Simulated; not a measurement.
CH3FSZn (`[F][Zn][CH2]S`). Total charge 0; spin multiplicity 1.

```csv
atom,x (Å),y (Å),z (Å)
F1,2.5163,0.3007,-1.8043
Zn2,1.0155,-0.0503,-0.9730
C3,-0.6192,-0.3807,-0.0158
S4,-0.9809,0.9379,1.1799
H5,-0.6499,-1.3588,0.4641
H6,-1.4467,-0.3441,-0.7281
H7,0.1649,0.8953,1.8773
```

(1) What are the harmonic wavenumbers in cm⁻¹ at PBE0-D4/def2-TZVP (finite differences of forces, unscaled)? (Best estimate.)

(2) Is this a minimum?

(3) Give the ideal-gas thermochemistry at 298.15 K and 1 bar (rigid rotor, harmonic oscillator; point group C1, symmetry number 1).

(4) And at 400, 500, 600, 800 and 1000 K?

## Answers

(1) Computed: 83, 138, 193, 211, 526, 624, 681, 752, 902, 1117, 1150, 1422, 2707, 3082, 3138.

(2) Yes, all 15 modes are real.

(3) Zero-point energy 100.0 kJ/mol; H(298) − E = 118.4 kJ/mol; entropy 334.3 J/(mol·K), of which translation 169.7, rotation 111.4, vibration 53.2; G(298) − E = 18.7 kJ/mol. Modes under 100 cm⁻¹ are hindered rotations or soft bends, so the harmonic entropy is rough.

(4) 
| T (K) | H − E (kJ/mol) | S (J/mol/K) | G − E (kJ/mol) |
| --- | --- | --- | --- |
| 400 | 127.7 | 361.1 | -16.7 |
| 500 | 137.9 | 383.8 | -54.0 |
| 600 | 148.9 | 403.7 | -93.4 |
| 800 | 172.5 | 437.7 | -177.7 |
| 1000 | 197.9 | 466.0 | -268.1 |

Wall-clock times of runs on this molecule (7 atoms): PBE0-D4/def2-TZVP relaxation, 19 s; PBE0-D4/def2-TZVP vibrational analysis, 78 s. They ran on 4 threads (processor not recorded). The program was a development build.
